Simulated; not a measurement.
Results of a calculation; reference values are marked as such.
Gd I, 64 electrons, occupied as [Xe] 4f7 5d0.5 6s2 6d0.5 (fractional occupations, a model configuration).

Code: a radial shooting solver on a logarithmic mesh with Libxc functionals. Model: Dirac Kohn-Sham, LDA (Slater exchange, Perdew-Zunger correlation), spin-unpolarised, spherical densities, finite nucleus; open shells fill j = l - 1/2 first; Fermi nuclear charge, rms radius 5.1569 fm.

Energy parts (eV):
part                      energy
total                 -306718.17
kinetic                334337.31
electron-nucleus      -753457.38
Hartree                118988.82
exchange-correlation    -6586.91

Orbitals (lengths in bohr, moments of r in powers of bohr; r(max) is where P^2 peaks; r(90%) holds 90 % of the orbital's charge):
\begin{tabular}{lrrrrrrr}
orbital & occ. & eigenvalue (eV) & <r^4> & <r^2> & r(max) & r(90%) & small-component weight \\ \hline
1s1/2 & 2 & -49997.59 & 1.144e-06 & 0.0006559 & 0.01393 & 0.0397 & 5.68e-02 \\
2s1/2 & 2 & -8254.658 & 0.0001813 & 0.01023 & 0.07924 & 0.144 & 1.25e-02 \\
2p1/2 & 2 & -7842.190 & 0.0001120 & 0.007422 & 0.05982 & 0.128 & 1.26e-02 \\
2p3/2 & 4 & -7147.178 & 0.0001471 & 0.008656 & 0.06565 & 0.137 & 1.17e-02 \\
3s1/2 & 2 & -1831.348 & 0.007060 & 0.06831 & 0.2247 & 0.359 & 3.97e-03 \\
3p1/2 & 2 & -1652.002 & 0.006411 & 0.06359 & 0.2118 & 0.351 & 3.91e-03 \\
3p3/2 & 4 & -1509.505 & 0.007860 & 0.07068 & 0.2242 & 0.370 & 3.65e-03 \\
3d3/2 & 4 & -1198.340 & 0.005686 & 0.05639 & 0.1779 & 0.342 & 3.54e-03 \\
3d5/2 & 6 & -1167.261 & 0.006056 & 0.05837 & 0.1814 & 0.347 & 3.46e-03 \\
4s1/2 & 2 & -370.4960 & 0.1741 & 0.3458 & 0.5161 & 0.795 & 1.27e-03 \\
4p1/2 & 2 & -300.6715 & 0.1979 & 0.3635 & 0.5202 & 0.823 & 1.19e-03 \\
4p3/2 & 4 & -268.7925 & 0.2428 & 0.4027 & 0.5467 & 0.866 & 1.10e-03 \\
4d3/2 & 4 & -153.4703 & 0.3471 & 0.4616 & 0.5542 & 0.948 & 9.33e-04 \\
4d5/2 & 6 & -147.7089 & 0.3709 & 0.4770 & 0.5628 & 0.964 & 9.08e-04 \\
5s1/2 & 2 & -52.6664 & 5.904 & 1.994 & 1.195 & 1.92 & 2.74e-04 \\
5p1/2 & 2 & -33.3262 & 9.918 & 2.527 & 1.300 & 2.19 & 2.18e-04 \\
5p3/2 & 4 & -28.8946 & 12.83 & 2.866 & 1.378 & 2.33 & 1.94e-04 \\
4f5/2 & 6 & -12.0656 & 2.675 & 0.9679 & 0.5641 & 1.47 & 5.37e-04 \\
4f7/2 & 1 & -11.3095 & 2.899 & 1.000 & 0.5691 & 1.50 & 5.27e-04 \\
6s1/2 & 2 & -6.1010 & 381.0 & 15.74 & 3.234 & 5.45 & 3.57e-05 \\
5d3/2 & 0.5 & -5.2463 & 123.7 & 7.913 & 1.908 & 4.09 & 7.57e-05 \\
5d5/2 & 0 & -4.9371 & 139.3 & 8.383 & 1.956 & 4.21 & 7.15e-05 \\
6d3/2 & 0.5 & -0.4507 & 81990 & 231.3 & 12.97 & 21.1 & 2.18e-06 \\
6d5/2 & 0 & -0.4447 & 84910 & 236.2 & 13.13 & 21.3 & 2.13e-06 \\
\end{tabular}

The highest occupied level is 6d3/2 at -0.451 eV. The configuration is held as typed, so some empty levels lie below it. The electron density at the nucleus is 6.26e+05 e/bohr^3. Summed over all electrons, <r^2> = 187.3 bohr^2, which gives a Langevin (diamagnetic) susceptibility term of -148 x 10^-6 cm^3/mol. The density falls to 0.001 e/bohr^3 at r = 5.02 bohr.

The run behind this took 0.17 s of wall time on one thread (processor not recorded).
